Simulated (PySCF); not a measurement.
# Predicted spectroscopic data

Method: GFN2-xTB structure, shieldings: GIAO PBE0/pcSseg-1, in PySCF 2.14.0 with density-fitted response routines (single conformer, relativity neglected, one averaged value for each set of equivalent atoms, in vacuum).

Chemical shifts δ = σref − σ; TMS for $^{1}$H and $^{13}$C, all at this level. Splittings of carbon signals by F and P are missing where no couplings were computed. Where no couplings were computed, multiplicities follow the n + 1 count of equivalent neighbours, and m marks all less simple cases (inequivalent or close neighbours, rings, F or P nearby). Shifts are as computed. Against solution values, carbons near 30 ppm lie about +3 ppm off and those near 130 ppm about +5 ppm. Of 1211 compounds with measured shifts, 218 miss one by over three times the rms of a fit or turn the order of signals round; such compounds aren't used in these exercises.

**1.** `CP(C)c1ccco1`, C₆H₉OP. $^{1}$H NMR (500 MHz, computed): δ 7.62 (m, 1H), 6.64 (m, 1H), 6.56 (m, 1H), 1.35 (m, 6H). $^{13}$C{$^{1}$H} NMR (computed): δ 166.5, 149.3, 118.0, 117.6, 16.4.

**2.** SMILES C=C[Si]1(C=O)[SiH2][SiH2][SiH2]1, C₃H₁₀OSi₄. $^{1}$H NMR (500 MHz, computed): δ 12.95 (s, 1H), 7.07 (m, 1H), 6.90 (m, 1H), 6.34 (m, 1H), 4.27 (m, 2H), 4.25 (m, 1H), 4.24 (m, 1H), 4.21 (m, 2H). $^{13}$C{$^{1}$H} NMR (computed): δ 258.3, 149.6, 139.8.

Timing: of two timed runs behind this (PBE0/pcSseg-1 NMR shielding; inputs of 17 to 18 atoms), the shorter took 43 s of wall time and the longer 50 s, on one thread of Arm Neoverse N1 or Intel Xeon Platinum 8488C. The hosts were shared with other jobs, which can slow a run.
